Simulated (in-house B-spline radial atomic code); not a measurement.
How numerical settings move a run on Hs3+, [Rn] 5f14 6d4 7s1. Computed with an all-electron radial atomic-structure program (B-spline basis): Dirac-Kohn-Sham PBE0, spherical fractional occupations, Fermi nucleus of rms radius 5.96664 fm.

Command:
```bash
python run_scf.py task.json out
```
Settings of the sound reference run:
```
Z                108
electrons        105
configuration    [Rn] 5f14 6d4 7s1
hamiltonian      dirac
method           pbe0
spin_polarised   False
nucleus          fermi
rms_radius       5.966643
mass_number      269
atomic_mass      269.1336
speed_of_light   137.036
knot_spacing     0.22
spline_order     8
gauss_points     12
box_radius       16.22
max_iterations   70
damping          0.5
damped_steps     3
diis_vectors     10
tolerance        1e-08
start            Thomas-Fermi
```

Run time, properties included: 3.1 s on 1 thread of Arm Neoverse N1, on a shared host.

It converges in 10 iterations to -42854.783359 hartree, with 6d5/2 at -32.8262 eV. The other runs change the listed settings, some to values that make no sense; their results aren't properties of the atom or ion. Radii are in bohr (the nuclear one in fm), a minus after a letter asks for a j subshell, and «unchanged» means within 1e-8 hartree. The run stops when the residual is below 10 × tolerance × max(1, Z/10), or a noise floor if that is larger, and the energy moves by less than 1e-8 × √|E| hartree; so very loose and very tight tolerances often act alike.

| changed settings | outcome |
| --- | --- |
| damping = 0.2 | converged in 8 iterations, energy unchanged, 6d5/2 level -3.0e-05 eV |
| gauss_points = 4, max_iterations = 60, diis_vectors = 0 | converged in 18 iterations, energy +3.12e-04 hartree from the reference, 6d5/2 level +4.0e-06 eV |
| knot_spacing = 0.4 | converged in 10 iterations, energy +7.91e-02 hartree from the reference, 6d5/2 level -2.4e-03 eV |
| knot_spacing = 1.4, first_knot = 9.26e-07, max_iterations = 12 | converged in 8 iterations, energy +4.17e+03 hartree from the reference, 6d5/2 level -4.5e+01 eV (the program warns: 6d5/2 reaches the box edge; 1s1/2 reaches the box edge) |
| knot_spacing = 0.55 | converged in 10 iterations, energy +1.22e+01 hartree from the reference, 6d5/2 level -2.9e-01 eV (the program warns: 4s1/2 reaches the box edge; 5s1/2 reaches the box edge) |
| knot_spacing = 1, max_iterations = 2, damped_steps = 8 | not converged after 2 iterations, last residual 2.9e+00, last energy +1.47e+03 hartree from the reference |
| knot_spacing = 2 | converged in 9 iterations, energy +1.00e+04 hartree from the reference, 6d5/2 level -4.8e+01 eV (the program warns: 6d5/2 reaches the box edge; 1s1/2 reaches the box edge) |
| first_knot = 9.26e-06, max_iterations = 75, tolerance = 0.01 | converged in 8 iterations, energy +7.75e-06 hartree from the reference, 6d5/2 level +4.4e-04 eV |
| knot_spacing = 0.1 | converged in 9 iterations, energy -4.96e-06 hartree from the reference, 6d5/2 level +4.5e-05 eV |
| spline_order = 4 | converged in 10 iterations, energy +4.68e-02 hartree from the reference, 6d5/2 level -7.2e-04 eV |
| damping = 0.8 | converged in 10 iterations, energy unchanged, 6d5/2 level -6.1e-06 eV |
| electrons = 107, configuration = [Rn] 5f14 6d4 7s3, max_iterations = 75 | stopped with error: shell 7s holds at most 2 electrons |
| damping = 0 | converged in 9 iterations, energy unchanged, 6d5/2 level +1.5e-05 eV |
| knot_spacing = 0.15 | converged in 9 iterations, energy -6.31e-06 hartree from the reference, 6d5/2 level +4.5e-05 eV |
| knot_spacing = 1.4 | converged in 9 iterations, energy +1.48e+03 hartree from the reference, 6d5/2 level -1.7e+01 eV (the program warns: 6d5/2 reaches the box edge; 2p1/2 reaches the box edge) |
| electrons = 106, configuration = [Rn] 5f14 6d4 7s1 8p-1, max_iterations = 60 | converged in 10 iterations to -42855.1498 hartree, a different physical problem (warning: 8p1/2 reaches the box edge) |
| knot_spacing = 1 | converged in 9 iterations, energy +1.45e+03 hartree from the reference, 6d5/2 level -1.1e+01 eV (the program warns: 6d5/2 reaches the box edge; 2s1/2 reaches the box edge) |
| spline_order = 3 | converged in 10 iterations, energy +1.97e+00 hartree from the reference, 6d5/2 level -1.7e-02 eV |

(1) What happens with method = revtpss,revtpss?

(2) What happens with knot_spacing = 0.75?

(3) What happens with spline_order = 7?

(4) What happens with damping = 0.95?

Answers

(1) Stopped with error: meta-GGAs are not served with the Dirac Hamiltonian.

(2) Converged in 9 iterations, energy +1.94e+02 hartree from the reference, 6d5/2 level -2.8e+00 eV (the program warns: 3s1/2 reaches the box edge; 3p1/2 reaches the box edge).

(3) Converged in 9 iterations, energy -5.04e-07 hartree from the reference, 6d5/2 level +4.4e-05 eV.

(4) Converged in 10 iterations, energy unchanged, 6d5/2 level -1.9e-05 eV.
